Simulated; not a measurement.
Reactions of C3H7NO, SMILES `CCNC=O`.

Program: an electronic-structure code. Geometries: PBE0-D4/def2-TZVP. ΔE: electronic, gas phase. CCSD(T)/CBS is the MP2 limit (def2-TZVPP, def2-QZVPP) plus CCSD(T) − MP2 in def2-TZVPP, frozen cores. This one scheme is used for every species, atoms too. For atomizations the MP2-based limit and the directly extrapolated one differ by several kJ/mol either way, and by 10 to 25 for some Ge, Se and Sn compounds, so smaller differences from it don't rank the levels. No spin–orbit coupling; open shells (•) take unrestricted orbitals. Spin–orbit coupling would lower the free atoms: a little for C, O. For Se outer-core shells are correlated without core-valence functions, so the limit isn't a true one: a few kJ/mol of doubt a bond, and 10 to 20 or more in all where bonds break to atoms. Scalar relativity is left out up to krypton. One conformer a species, not always the lowest.

**Question.** Order these by ΔE at CCSD(T)/CBS, lowest first. (Estimate.)
A. `CCNC=O` → `C=C(O)NC`
B. `CCNC=O` → `NCC1CO1`
C. `CCNC=O` → 3 C• + 7 H• + N• + O•
D. `CCNC=O` + H₂ → `CNC=O` + CH₄
E. `CCNC=O` + `O=C(S)[SeH]` → `O=C[Se]C(=O)S` + `CCN`
F. `CCNC=O` → `CNC=O` + `[CH2]` (triplet)
G. `CCNC=O` → `CN(C)C=O`

**Answer.** D (-14.2 kcal/mol), G (+6.3 kcal/mol), E (+16.4 kcal/mol), A (+20.0 kcal/mol), B (+37.9 kcal/mol), F (+106.1 kcal/mol), C (+1152.3 kcal/mol).

Largest T1 diagnostic: 0.017, for `O=C[Se]C(=O)S`.

Wall-clock times of runs on species here (2 to 12 atoms): PBE0-D4/def2-TZVPP single point (11 runs), 0.05 to 6 s each; PBE0-D4/def2-TZVP vibrational analysis (10 runs), 0.15 s to 3.7 min each. They ran on 2 to 4 threads of various AMD EPYC, Arm Neoverse and Intel Xeon processors (where recorded). Some hosts were shared, and the program was a development build.
